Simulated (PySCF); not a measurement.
Isomers of C6H6N2. The calculation used TDDFT PBE0/def2-SVPD, vertical, gas phase, core orbitals frozen in the response (PySCF 2.14.0, density-fitted response routines). Geometries: PBE0-D3(BJ)/def2-SVP; one conformer of each isolated species. Triplets are in the Tamm–Dancoff approximation.

Question: Rank by computed LUMO energy, highest first.
A. `N#CC/C=C/CC#N`
B. `N(c1ccccn1)=C`
C. `C#C[C@](C)(C#N)N=C`
D. `C=C/C=N\C(=C)C#N`

Answer: A (-1.02 eV), C (-1.15 eV), B (-1.68 eV), D (-2.40 eV).

```json
{"SMILES": "N#CC/C=C/CC#N", "LUMO (eV)": "-1.02", "gap (eV)": "7.58", "S1 (eV)": "7.08", "HOMO (eV)": "-8.60", "first f ≥ 0.01 (nm)": "175", "S1 mainly": "H→L (78%)"}
{"SMILES": "C#C[C@](C)(C#N)N=C", "LUMO (eV)": "-1.15", "gap (eV)": "7.12", "S1 (eV)": "5.14", "HOMO (eV)": "-8.27", "first f ≥ 0.01 (nm)": "196", "S1 mainly": "H→L (93%)"}
{"SMILES": "C=Nc1ccccn1", "LUMO (eV)": "-1.68", "gap (eV)": "5.56", "S1 (eV)": "4.19", "HOMO (eV)": "-7.24", "first f ≥ 0.01 (nm)": "296", "S1 mainly": "H-1→L (45%)"}
{"SMILES": "C=C/C=N\\C(=C)C#N", "LUMO (eV)": "-2.40", "gap (eV)": "4.89", "S1 (eV)": "3.81", "HOMO (eV)": "-7.29", "first f ≥ 0.01 (nm)": "325", "S1 mainly": "H→L (62%)"}
```

H and L stand for HOMO and LUMO.

Run times: 4 timed runs behind this (TDDFT PBE0/def2-SVPD; inputs of 14 atoms) needed 35 s to 7.6 min of wall time each, on one thread (processor not recorded).
